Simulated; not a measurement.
Rn4+, configuration [Hg] 6p2.

Method: scalar-relativistic Kohn-Sham, r2SCAN, spin-polarised, spherical densities, finite nucleus; open shells are filled with parallel spins first (spin-orbit coupling, left out, can overturn this in heavy ions); meta-GGA in the generalised Kohn-Sham scheme; Fermi nuclear charge, rms radius 5.6915 fm; computed with a radial shooting solver on a logarithmic mesh with Libxc functionals.

Energy parts (hartree):
total: -23546.5021
kinetic: 26983.7736
electron-nucleus: -58928.9962
Hartree: 8817.4253
exchange-correlation: -418.7048

Orbitals (lengths in bohr, moments of r in powers of bohr; r(max) is where P^2 peaks; r(90%) holds 90 % of the orbital's charge):
orbital  occ.  eigenvalue (hartree)  r(90%)    r(max)   <1/r>
1s up       1             -3627.652  0.0277  0.009126   109.2
1s down     1             -3627.648  0.0277  0.009126   109.2
2s up       1             -663.1394  0.0985   0.05340   25.72
2s down     1             -663.1390  0.0985   0.05340   25.72
2p up       3             -562.6375  0.0948   0.04490   22.18
2p down     3             -562.6356  0.0948   0.04490   22.18
3s up       1             -164.3402   0.239    0.1506   9.532
3s down     1             -164.3391   0.239    0.1506   9.532
3p up       3             -135.8075   0.248    0.1518   8.514
3p down     3             -135.8059   0.248    0.1518   8.514
3d up       5             -108.3660   0.233    0.1240   7.947
3d down     5             -108.3644   0.233    0.1240   7.947
4s up       1             -40.69548   0.510    0.3374   4.122
4s down     1             -40.69239   0.510    0.3374   4.122
4p up       3             -31.31557   0.551    0.3574   3.683
4p down     3             -31.31246   0.551    0.3574   3.683
4d up       5             -20.94445   0.591    0.3620   3.318
4d down     5             -20.94087   0.591    0.3621   3.319
4f up       7              -9.66157   0.638    0.3215   2.950
4f down     7              -9.65752   0.638    0.3215   2.950
5s up       1              -9.14216    1.09    0.7206   1.784
5s down     1              -9.13281    1.09    0.7208   1.782
5p up       3              -6.40422    1.25    0.8002   1.542
5p down     3              -6.39790    1.25    0.8007   1.541
5d up       5              -3.33150    1.58    0.9321   1.229
5d down     5              -3.31895    1.56    0.9318   1.235
6s up       1              -2.33197    2.49     1.616  0.7364
6s down     1              -2.23777    2.45     1.594  0.7545
6p up       2              -1.68914    2.95     1.907  0.6137
6p down     0              -1.57256    2.93     1.890  0.6224

The highest occupied level is 6p up at -45.964 eV. Summed over all electrons, <r^2> = 42.17 bohr^2, which gives a Langevin (diamagnetic) susceptibility term of -33.4 x 10^-6 cm^3/mol. Spin moment in Bohr magnetons: 2. The density falls to 0.001 e/bohr^3 at r = 3.54 bohr. The electron density at the nucleus is 4.092e+06 e/bohr^3 (large components only).

Run time: the run behind this took 0.35 s on one thread (processor not recorded).
